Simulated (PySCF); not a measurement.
**CH7ClFGeNSi**

CH7ClFGeNSi is a small molecule, neutral, singlet. The structure, one conformer, was relaxed in the gas phase by PBE0-D3(BJ)/def2-SVP. No frequency run checks that it is a minimum.

SMILES: [CH3][Ge]([F])([Cl])[NH][SiH3]

Coordinates in Å:
```
Ge1    -0.708   -0.989    0.197
N2      0.827   -0.333    0.886
Si3     1.874    0.904    0.247
C4     -1.779    0.268   -0.783
F5     -1.585   -1.598    1.567
Cl6    -0.334   -2.745   -1.000
H7      1.182   -0.889    1.661
H8      2.245    1.888    1.308
H9      3.139    0.358   -0.335
H10     1.110    1.599   -0.831
H11    -1.226    0.633   -1.660
H12    -2.696   -0.233   -1.119
H13    -2.039    1.116   -0.134
```

Shieldings: GIAO PBE0/pcSseg-1. Shifts are against computed references at the same level: C TMS (σ 184.4 ppm), H TMS (σ 31.27 ppm), Si TMS (σ 352.0 ppm). Core levels by delta-SCF with SCAN, pcX-2 on the ionised atom and pcseg-1 elsewhere, spin-free X2C (2p3/2 is the spin-free 2p value less a third of a first-order spin-orbit splitting); from the vacuum level, for chosen atoms.

Task: Give the shieldings and core levels atom by atom.

Result: 
| atoms | bonded to | σ (ppm) | δ (ppm) | core level (eV) |
| --- | --- | --- | --- | --- |
| Ge1 | 1 C + 1 Cl + 1 F + 1 N | 1221.6 | - | - |
| N2 | 1 Ge + 1 Si + 1 H | 230.4 | - | 1s 404.62 |
| Si3 | 1 N + 3 H | 406.0 | -54.0 | 2p3/2 107.43 |
| C4 | 1 Ge + 3 H | 181.5 | 2.9 | 1s 291.17 |
| F5 | 1 Ge | 319.8 | - | 1s 691.33 |
| Cl6 | 1 Ge | 853.4 | - | 2p3/2 205.51 |
| H7 | 1 N | 30.74 | 0.52 | - |
| H8 H9 H10 | 1 Si | 26.57 | 4.70 | - |
| H11 H12 H13 | 1 C | 30.35 | 0.92 | - |

Values are those of this one static structure, with the three H of a rotating XH3 group averaged; atoms that internal rotation interchanges would show their mean in an NMR spectrum.

Task: By CAM-B3LYP/def2-SVPD (TDDFT singlets, Tamm-Dancoff triplets, ionisation by delta-SCF), where does absorption start, and what does vertical ionisation take?

Result: The lowest singlet lies at 6.51 eV (f 0.027), the strongest of the first 6 at 7.64 eV (f 0.071), the lowest triplet at 6.04 eV; vertical ionisation takes 10.05 eV.

Shieldings and excitations lack spin-orbit coupling, which matters at and next to atoms heavier than Zn.

The 3 runs behind this took 3.5 min in all, one thread each of Arm Neoverse V1 on a shared host, launched as `OMP_NUM_THREADS=1 python cluster_run.py task.json out`.
